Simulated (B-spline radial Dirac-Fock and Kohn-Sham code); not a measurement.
## Dipole and non-dipole photoemission parameters of Th 4d3/2

System: neutral thorium, configuration [Rn] 6d2 7s2; threshold 712.1 eV (tabulated edge). Calculated with a radial B-spline solver, using Dirac-Hartree-Slater photoionisation with a Latter tail; cross sections with all multipoles, angular parameters from the dipole term and its interference with E2.

For linearly polarised light dσ/dΩ = σ/(4π) [1 + β P₂(cos θ) + (δ + γ cos²θ) sin θ cos φ], with θ from the polarisation vector and φ the angle between the beam and the projection of the electron momentum on the plane normal to the polarisation.

```
hν (eV)  σ (kb)       β       γ       δ
    746     212   0.245  -0.014  -0.030
    851     217  -0.409  -0.110   0.145
   1200     186   0.371   0.181   0.099
   1210     184   0.387   0.184   0.096
   2000    95.1   1.033   0.003   0.008
   2170    82.6   1.097  -0.028   0.008
   2690    55.2   1.227  -0.062   0.016
 2984.4    44.7   1.275  -0.051   0.022
   3010    43.9   1.278  -0.049   0.022
   3810       ?       ?       ?       ?
   6000    8.61   1.411   0.467   0.073
 8047.8    3.88   1.396   0.864   0.099
   9880    2.15   1.366   1.181   0.121
  10400    1.85   1.356   1.263   0.127
  11800    1.26   1.329   1.470   0.143
  13300   0.874   1.299   1.670   0.161
```

Q: Give the values at 3810 eV.

A: σ = 26.3 kb, β = 1.356, γ = 0.046, δ = 0.038.
